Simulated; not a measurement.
All-electron atom: the thallium ion Tl4+ in [Kr] 4d10 4f14 5s1 5p6 5d9 6d1 (not the ground configuration).

All-electron calculation, Dirac Kohn-Sham, PBE, spin-unpolarised, spherical densities, point nucleus; open shells are shared between the two j in proportion to 2j + 1. Program: a radial shooting solver on a logarithmic mesh with Libxc functionals.

Energy parts (Ry):
part                        energy
total                  -40558.0971
kinetic                 47015.1221
electron-nucleus      -102178.1375
Hartree                 15364.4137
exchange-correlation     -759.4954

Orbitals (lengths in bohr, moments of r in powers of bohr; <r^-3> diverges for s and p1/2; r(max) is where P^2 peaks):
\begin{tabular}{lrrrrr}
orbital & occ. & eigenvalue (Ry) & <r^4> & r(max) & <r^-3> \\ \hline
1s1/2 & 2 & -6287.990 & 3.753e-07 & 0.01002 & - \\
2s1/2 & 2 & -1122.239 & 0.00005410 & 0.05834 & - \\
2p1/2 & 2 & -1077.237 & 0.00003200 & 0.04279 & - \\
2p3/2 & 4 & -925.3785 & 0.00005093 & 0.05039 & 22400 \\
3s1/2 & 2 & -271.2021 & 0.001958 & 0.1642 & - \\
3p1/2 & 2 & -250.9513 & 0.001701 & 0.1530 & - \\
3p3/2 & 4 & -217.1887 & 0.002394 & 0.1684 & 5262 \\
3d3/2 & 4 & -183.8596 & 0.001575 & 0.1309 & 922.0 \\
3d5/2 & 6 & -176.6511 & 0.001745 & 0.1351 & 756.7 \\
4s1/2 & 2 & -63.95351 & 0.04322 & 0.3693 & - \\
4p1/2 & 2 & -55.23393 & 0.04578 & 0.3671 & - \\
4p3/2 & 4 & -47.02203 & 0.06354 & 0.3985 & 1285 \\
4d3/2 & 4 & -32.81387 & 0.07406 & 0.3902 & 203.6 \\
4d5/2 & 6 & -31.28093 & 0.08166 & 0.3998 & 163.3 \\
5s1/2 & 1 & -13.81236 & 1.024 & 0.8058 & - \\
4f5/2 & 6 & -12.93424 & 0.1295 & 0.3556 & 35.39 \\
4f7/2 & 8 & -12.59455 & 0.1367 & 0.3601 & 33.57 \\
5p1/2 & 2 & -10.84759 & 1.372 & 0.8454 & - \\
5p3/2 & 4 & -9.29714 & 1.954 & 0.9206 & 240.3 \\
5d3/2 & 3.6 & -5.12165 & 4.757 & 1.062 & 26.84 \\
5d5/2 & 5.4 & -4.92353 & 5.314 & 1.091 & 21.22 \\
6d3/2 & 0.4 & -1.82399 & 185.3 & 2.967 & 4.042 \\
6d5/2 & 0.6 & -1.79371 & 198.1 & 3.028 & 3.303 \\
\end{tabular}

The highest occupied level is 6d5/2 at -24.405 eV. The density falls to 0.001 e/bohr^3 at r = 4.18 bohr. Summed over all electrons, <r^2> = 43.27 bohr^2, which gives a Langevin (diamagnetic) susceptibility term of -34.3 x 10^-6 cm^3/mol.

Run on one thread of a shared host, so times are rough (Arm Neoverse V2): 0.19 s of CPU time, 0.19 s wall, 15 iterations on 2516 mesh points.
